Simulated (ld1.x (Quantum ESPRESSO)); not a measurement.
## americium TM semilocal: all-electron and pseudo phase curves

americium (Am), norm-conserving Troullier–Martins (semilocal form), made with ld1.x (Quantum ESPRESSO) 7.5 (BLYP, scalar-relativistic). Core [Xe] 4f14 5d10, reference 5f7 6s2 6p6 6d0 7s1 7p0 (charge +1). Waves: 6s (bound): rc 1.25 bohr; 6p (bound): rc 2.10 bohr; 5f (bound): rc 1.35 bohr; 6d (bound, empty): rc 2.50 bohr. Local part: the d channel. Core correction: a·sin(br)/r model core inside 0.95 bohr.

Occupied shells without a wave of their own: 7s. They enter only through the test configuration that unscreens the potential, and ld1.x also counts them in the model core charge.

The phase is arctan(r·u′/u) with u = r·R(r), unwrapped; energies in Ry, scanned from -6 to 5 Ry. A pole is an energy at which the radial function vanishes at the test radius. The pseudo phase is shifted by a multiple of π to meet the all-electron one at the reference energy, and phase errors are pseudo minus all-electron; the curves can meet again beyond the range given. Levels narrower than the energy grid can be missing from the lists of poles.

| channel | radius (bohr) | reference energy (Ry) | poles, all-electron | poles, pseudo | unbroken range about the reference energy with phases within 0.05 rad | phase error 1 Ry above the reference energy (rad) |
| --- | --- | --- | --- | --- | --- | --- |
| s | 2.69 | -4.19 | -4.07, 3.41 | -4.07, 3.04 | below -0.5 | -0.001 |
| p | 2.69 | -2.13 | -1.69 | -1.69, 4.74 | below 0.6 | -0.003 |
| d | 2.69 | -0.49 | 1.10 | 1.07 | below 3.1 | -0.003 |
| f | 2.69 | -0.63 | -0.47, 4.75 | -0.47, 4.80 | the whole range | +0.001 |

ld1.x takes every shell without a wave as core, so the model core holds the 7s electrons as well and exchange and correlation see them twice. This cancels in the reference configuration, but the file is broken for other ones, and its errors say nothing about a proper core correction.

Phases in the s channel:

| E (Ry) | all-electron | pseudo |
| --- | --- | --- |
| -6.00 | 1.380 | 1.380 |
| -5.48 | 1.359 | 1.359 |
| -4.96 | 1.318 | 1.317 |
| -4.44 | 1.066 | 1.065 |
| -3.92 | -1.659 | -1.659 |
| -3.40 | -1.752 | -1.752 |
| -2.88 | -1.798 | -1.799 |
| -2.36 | -1.845 | -1.846 |
| -1.84 | -1.907 | -1.910 |
| -1.32 | -2.006 | -2.013 |
| -0.80 | -2.200 | -2.222 |
| -0.28 | -2.692 | -2.776 |
| 0.24 | -3.674 | -3.790 |
| 0.76 | -4.239 | -4.295 |
| 1.28 | -4.456 | -4.490 |
| 1.80 | -4.564 | -4.590 |
| 2.32 | -4.629 | -4.652 |
| 2.84 | -4.674 | -4.697 |
| 3.36 | -4.709 | -4.735 |
| 3.88 | -4.739 | -4.769 |
| 4.40 | -4.768 | -4.806 |
| 4.92 | -4.796 | -4.851 |

The run behind this took 2.6 s (wall time) on one thread (processor not recorded).
